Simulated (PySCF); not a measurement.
From one molecule to another.

First species: C6H7N.
SMILES: `Cc1cccnc1`

Second species: C3H2F2.
SMILES with atom numbers: `[CH:1]#[C:2][CH:3]([F:4])[F:5]` (hydrogens: H6 on C1; H7 on C3)

Levels: CAM-B3LYP/def2-SVPD for dipole moment, HOMO energy, LUMO energy, HOMO–LUMO gap, static isotropic polarisability and electronic spatial extent ⟨r²⟩ about the centre of nuclear charge; TDDFT CAM-B3LYP/def2-SVPD for lowest singlet excitation; TDA CAM-B3LYP/def2-SVPD for lowest triplet excitation (Tamm–Dancoff); ΔSCF CAM-B3LYP/def2-SVPD for vertical ionisation energy; PBE0-D3(BJ)/def2-SVP for rotational constant A and rotational constant C. Geometries: PBE0-D3(BJ)/def2-SVP. All species are isolated and taken at one optimised geometry, non-relativistic unless stated; the electronic structure was computed with PySCF and density fitting.

| property | column X | column Y |
| --- | --- | --- |
| dipole moment | 2.53 D | 2.28 D |
| HOMO energy | -8.55 eV | -10.32 eV |
| LUMO energy | 0.29 eV | 0.85 eV |
| HOMO–LUMO gap | 8.84 eV | 11.17 eV |
| lowest singlet excitation | 5.01 eV | 6.33 eV |
| lowest triplet excitation (Tamm–Dancoff) | 4.17 eV | 5.18 eV |
| static isotropic polarisability | 74.9 au | 36.5 au |
| vertical ionisation energy | 9.31 eV | 11.60 eV |
| electronic spatial extent ⟨r²⟩ about the centre of nuclear charge | 692 bohr² | 384 bohr² |
| rotational constant A | 5.719 GHz | 10.046 GHz |
| rotational constant C | 1.802 GHz | 3.006 GHz |

(1) Which column belongs to which species?

(2) How does each property change from the first species to the second?

Answers

(1) Column X is the first species and column Y the second. The first has 14 atoms and 50 electrons, the second 7 and 38.

(2) dipole moment -0.25 D; HOMO energy -1.77 eV; LUMO energy +0.56 eV; HOMO–LUMO gap +2.33 eV; lowest singlet excitation +1.32 eV; lowest triplet excitation (Tamm–Dancoff) +1.01 eV; static isotropic polarisability -38.4 au; vertical ionisation energy +2.29 eV; electronic spatial extent ⟨r²⟩ about the centre of nuclear charge -308 bohr²; rotational constant A +4.327 GHz; rotational constant C +1.204 GHz.

On the first: The polarisability is 11.11 Å³ as a volume (1 au = 0.148185 Å³), or 1.50 au for each of the 50 electrons. The principal polarisabilities are 48.0, 80.3 and 96.5 au; their mean is the isotropic value.

On the second: S1 lies 4.84 eV below the HOMO–LUMO gap; its leading configuration is HOMO→LUMO+1, weight 0.79. The vertical singlet–triplet gap S1 − T1 is 1.15 eV (TDDFT singlet less Tamm–Dancoff triplet; S1: HOMO→LUMO+1, weight 0.79; T1: HOMO−1→LUMO+1, weight 0.54, beside HOMO→LUMO, weight 0.27).

Wall-clock times with 7 to 14 atoms in the input: PBE0-D3(BJ)/def2-SVP geometry optimisation (2 runs), 16 to 34 s each; TDDFT CAM-B3LYP/def2-SVPD (2 runs), 26 s to 2.5 min each. They ran on one thread of Arm Neoverse V1 (where recorded). Each time covers all that its run computed. Some hosts were shared with other jobs.
